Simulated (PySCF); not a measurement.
C₄CoO₄, charge +1, multiplicity 1. Atoms are numbered in the order given.

```xyz
9

Co     0.0000     0.0000     0.0000
O      2.1054     2.1054     0.0266
C      1.3086     1.3086     0.0141
O     -2.1054    -2.1054     0.0266
C     -1.3086    -1.3086     0.0141
O      2.1054    -2.1054    -0.0266
C      1.3086    -1.3086    -0.0141
O     -2.1054     2.1054    -0.0266
C     -1.3086     1.3086    -0.0141
```
Charge +1, spin multiplicity 1.

Coordinates come from a B3LYP-D3(BJ)/def2-SVP optimisation. The spin state was assumed, not searched. The isomer is the one that the SMILES or the coordinates give; other isomers of the formula were not compared.

Method: PySCF with HF/def2-TZVP.

Atomic charges (e):

| atom | meta-Löwdin | Mulliken | IAO | Löwdin |
|---|---|---|---|---|
| Co1 | 0.45 | 0.77 | ? | -0.38 |
| O2 | -0.15 | -0.06 | ? | 0.34 |
| C3 | 0.29 | 0.12 | ? | 0.01 |
| O4 | -0.15 | -0.06 | ? | 0.34 |
| C5 | 0.29 | 0.12 | ? | 0.01 |
| O6 | -0.15 | -0.06 | ? | 0.34 |
| C7 | 0.29 | 0.12 | ? | 0.01 |
| O8 | -0.15 | -0.06 | ? | 0.34 |
| C9 | 0.29 | 0.12 | ? | 0.01 |

Problem. What belongs in the gaps? (An estimate is asked for; the answer gives what the named calculation found.)

Solution. 
- Co1, IAO: 0.53
- O2, IAO: -0.17
- C3, IAO: 0.29
- O4, IAO: -0.17
- C5, IAO: 0.29
- O6, IAO: -0.17
- C7, IAO: 0.29
- O8, IAO: -0.17
- C9, IAO: 0.29
